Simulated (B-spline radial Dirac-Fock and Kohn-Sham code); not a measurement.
**The L3-M23M23 Auger spectrum of Cm⁴⁺**

System: the Cm⁴⁺ ion, [Rn] 5f6, inside a Watson sphere of charge -4 and radius 1.8 Å (a model of the Madelung potential; inside it an electron's potential energy is raised by 32.0 eV).

The run's input, task.json:

```json
{"items": [{
  "Z": 96,
  "q": 4,
  "cfg": [[1, 0, 2], [2, 0, 2], [2, 1, 6], [3, 0, 2], [3, 1, 6], [3, 2, 10], [4, 0, 2], [4, 1, 6], [4, 2, 10], [4, 3, 14], [5, 0, 2], [5, 1, 6], [5, 2, 10], [5, 3, 6], [6, 0, 2], [6, 1, 6]],
  "A": 247,
  "rrms": 5.8153,
  "watson": [-4, 1.8],
  "do": ["binding", "quiet", "double"]
}]}
```

Launch: `python xray_run.py task.json out`

Level of theory: multi-electron Dirac-Fock with separately optimised hole states, Breit and Lamb-shift corrections added in first order; an atomic code on a B-spline grid. The two-hole levels come from diagonalising the Coulomb interaction among the jj configurations; intensities are independent-particle Coulomb rates. Kinetic energies are from the vacuum level. Electron correlation is not included. Open outer shells are spectators and are not coupled to the holes.

| kinetic energy (eV) | J | leading jj holes (weight) | leading LS term (weight) | intensity (%) |
| --- | --- | --- | --- | --- |
| 6939.0 | 0 | M2M2 (1.00) | ³P0 (0.66) | 0.0 |
| 8053.5 | 2 | M2M3 (1.00) | ¹D2 (0.67) | 33.4 |
| 8066.4 | 1 | M2M3 (1.00) | ³P1 (1.00) | 14.6 |
| 9141.0 | 0 | M3M3 (1.00) | ¹S0 (0.66) | 12.3 |
| 9166.9 | 2 | M3M3 (1.00) | ³P2 (0.67) | 39.7 |

The strongest line, by its leading LS label ³P2, lies at 9166.9 eV. The mean weight of the leading component is 1.00 in jj and 0.73 in LS coupling, so jj labels describe these levels better.

Values without a named source are computed, but for edge energies of neutral atoms, which are taken from tables.
